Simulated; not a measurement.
A set of 12 reactions (redistribution), with CCSD(T)/CBS values in kJ/mol:

| reaction | ΔE |
| --- | --- |
| `F[Si](F)([SeH])[SeH]` + `[F][SnH]([Cl])[Cl]` → `F[Si](F)(F)[SeH]` + `[Cl][SnH]([Cl])[SeH]` | -116.7 |
| `C=[CH][AlH][CH3]` + `C[SiH2]O` → `C=[CH][AlH][OH]` + `C[SiH2]C` | -51.2 |
| `BN(C)C=C` + `CO[SiH](F)[SiH3]` → `B[SiH](F)OC` + `C=CN(C)[SiH3]` | 127.4 |
| `[CH3][Sn]([Cl])([Cl])[Cl]` + `CC[O][Sb]([SiH3])[Cl]` → `CC[O][Sn]([CH3])([Cl])[Cl]` + `[SiH3][Sb]([Cl])[Cl]` | 3.4 |
| `C[SiH](F)[SiH2]Cl` + `F[Si](F)(F)[SnH3]` → `C[SiH](F)[SnH3]` + `F[Si](F)(F)[SiH2]Cl` | 3.8 |
| `Cl[SiH](Cl)I` + `C[O][Al]1[CH2]C[O]1` → `CO[SiH](Cl)I` + `[Cl][Al]1[CH2]C[O]1` | -43.4 |
| `[NH2][W](=[O])(=[S])[Cl]` + `N[SiH](O)S` → `[O]=[W]([OH])(=[S])[Cl]` + `N[SiH](N)S` | 27.2 |
| `[Cl][Zr]([Cl])([Cl])[Cl]` + `CNB(C)C` → `C[NH][Zr]([Cl])([Cl])[Cl]` + `CB(C)Cl` | 109.0 |
| `[CH3][GeH]([F])[N]=C=O` + `[AlH2][BH]Cl` → `O=C=[N][GeH]([F])[Cl]` + `C[BH][AlH2]` | 30.6 |
| `C[SiH](F)[SiH2]Cl` + `F[SiH]1CC1` → `Cl[SiH2][SiH]1CC1` + `C[SiH](F)F` | -56.9 |
| `C=N[SiH](O)[GaH2]` + `NB(Cl)CF` → `FC[B](Cl)[GaH2]` + `C=N[SiH](N)O` | 56.8 |
| `C[SiH2][BH][ZnH]` + `NBCl` → `C[SiH2]BN` + `Cl[BH][ZnH]` | -1.7 |

Calculated with an electronic-structure code (gas phase, PBE0-D4/def2-TZVP geometries, no zero-point term in ΔE). CBS: MP2 limit from def2 TZ/QZ plus the TZ coupled-cluster correction, frozen cores. This one scheme is used for every species. Functionals use def2-TZVPP. B3LYP here is the variant with VWN-RPA as its local correlation; programs differ in this. def2 core potentials past Kr. For Ga, Ge, I, Sb, Se, Sn, W, Zr outer-core shells are correlated without core-valence functions, which leaves a few kJ/mol of doubt a bond. Scalar relativity is left out up to krypton. One conformer a species, not always the lowest.

(1) Give the mean, mean absolute and largest difference (level minus CCSD(T)/CBS, kJ/mol) for: PBE-D4, r2SCAN-D4, PBE0-D4, ωB97M-V, r2SCAN, PBE0, B3LYP, HF/def2-TZVPP, CCSD/def2-TZVPP, CCSD(T)/def2-TZVPP, HF/def2-QZVPP, MP2/def2-QZVPP, HF/CBS(def2), CCSD/CBS(def2). (An estimate is asked.)

The largest T1 diagnostic in the set is 0.022, for `[O]=[W]([OH])(=[S])[Cl]` (customary mark 0.02).

CCSD(T)/CBS is a level of theory with its own doubt, and the functionals carry their triple-zeta basis error, so these figures describe this set and don't rank the functionals.

Answers

(1) The program gave:
| level | mean | mean absolute | largest |
| --- | --- | --- | --- |
| PBE-D4 | 3.3 | 6.2 | 17.1 |
| r2SCAN-D4 | 0.6 | 3.3 | -8.7 |
| PBE0-D4 | 2.1 | 4.0 | 12.2 |
| ωB97M-V | 0.5 | 2.4 | -7.0 |
| r2SCAN | 0.7 | 3.3 | -8.5 |
| PBE0 | 2.4 | 4.3 | 12.0 |
| B3LYP | 1.9 | 3.9 | 9.1 |
| HF/def2-TZVPP | -2.0 | 6.9 | -17.1 |
| CCSD/def2-TZVPP | -0.6 | 2.0 | -4.4 |
| CCSD(T)/def2-TZVPP | -0.3 | 1.4 | 3.0 |
| HF/def2-QZVPP | -1.9 | 7.1 | -17.9 |
| MP2/def2-QZVPP | -0.7 | 1.6 | -4.0 |
| HF/CBS(def2) | -1.9 | 7.1 | -18.0 |
| CCSD/CBS(def2) | -0.3 | 1.3 | -3.6 |

Wall times of runs on species here (5 to 15 atoms): PBE-D4/def2-TZVPP single point (47 runs), 1.1 to 11 s each on 2 to 4 threads, plus one NVIDIA H100 GPU for 3 of the runs; r2SCAN-D4/def2-TZVPP single point (47 runs), 1.6 to 15 s each on 2 to 4 threads, plus one NVIDIA H100 GPU for 3 of the runs; wB97M-V/def2-TZVPP single point (47 runs), 3.6 to 38 s each on 2 to 4 threads, plus one NVIDIA H100 GPU for 3 of the runs; CCSD(T)/def2-QZVPP single point (2 runs), 12 to 19 s each on one NVIDIA H100 GPU, with 2 threads; PBE0-D4/def2-TZVP relaxation (47 runs), 6 s to 2.7 min each on 2 to 4 threads, plus one NVIDIA H100 GPU for 4 of the runs; PBE0-D4/def2-TZVP vibrational analysis (41 runs), 33 s to 7 min each on 2 to 4 threads, plus one NVIDIA H100 GPU for 4 of the runs. They ran on various AMD EPYC, Arm Neoverse and Intel Xeon processors (where recorded). Some hosts and some GPUs were shared, and the program was a development build.
